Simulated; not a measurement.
Reactions of CH7NOSn (`[CH3][SnH]([NH2])[OH]`).

Gas-phase electronic energies from the program, PBE0-D4/def2-TZVP geometries. CCSD(T)/CBS adds triple-zeta CCSD(T) − MP2 to the extrapolated MP2 energy (def2 sets, frozen cores). This one scheme is used for every species, atoms too. No spin–orbit coupling; open shells (•) take unrestricted orbitals. Spin–orbit coupling would lower the free atoms: a little for C, O; strongly for Sn. Elements past krypton have def2 core potentials. Bonds to Br, Ge, Sn are less sure, by a few kJ/mol each and by 10 to 20 or more in all where they break to atoms, as the def2 sets lack core-valence functions. Scalar relativity is left out up to krypton. Each species was taken in one conformer, which may not be the lowest.

Question: Order these by ΔE at CCSD(T)/CBS, lowest first. (An estimate is asked.)
A. `[CH3][SnH]([NH2])[OH]` + H₂S → `[NH2][SnH]([OH])[SH]` + CH₄
B. `[CH3][SnH]([NH2])[OH]` + HBr → `[CH3][SnH]([OH])[Br]` + NH₃
C. `[CH3][SnH]([NH2])[OH]` + HCl → `[CH3][SnH]([NH2])[Cl]` + H₂O
D. `[CH3][SnH]([NH2])[OH]` + `F[SiH3]` → `[NH2][SnH]([OH])[SiH2]F` + CH₄
E. `[CH3][SnH]([NH2])[OH]` → `[CH3][Sn][NH2]` + H₂O
F. `[CH3][SnH]([NH2])[OH]` → C• + 7 H• + N• + O• + Sn•
G. `[CH3][SnH]([NH2])[OH]` + `C=O` → `[NH2][SnH]([OH])[CH]=O` + CH₄
H. `[CH3][SnH]([NH2])[OH]` + `C[O][GeH]([OH])[Cl]` → `C[O][GeH]([Cl])[O]C` + `[NH2][SnH2][OH]`

Answer: B (-117.3 kJ/mol), A (-81.4 kJ/mol), C (-73.2 kJ/mol), D (-25.3 kJ/mol), G (+10.4 kJ/mol), E (+42.4 kJ/mol), H (+99.8 kJ/mol), F (+3668.6 kJ/mol).

Largest T1 diagnostic: 0.016, for `[CH3][Sn][NH2]`.

Wall-clock times of runs on species here (2 to 13 atoms): PBE0-D4/def2-TZVP vibrational analysis (15 runs), 0.8 s to 3.1 min each on 2 to 4 threads; PBE0-D4/def2-TZVP relaxation (18 runs), 0.6 s to 2.1 min each on 2 to 4 threads, plus one NVIDIA H100 GPU for 2 of the runs. They ran on various AMD EPYC, Arm Neoverse and Intel Xeon processors (where recorded). Some hosts and some GPUs were shared with other jobs. The program was a development build.
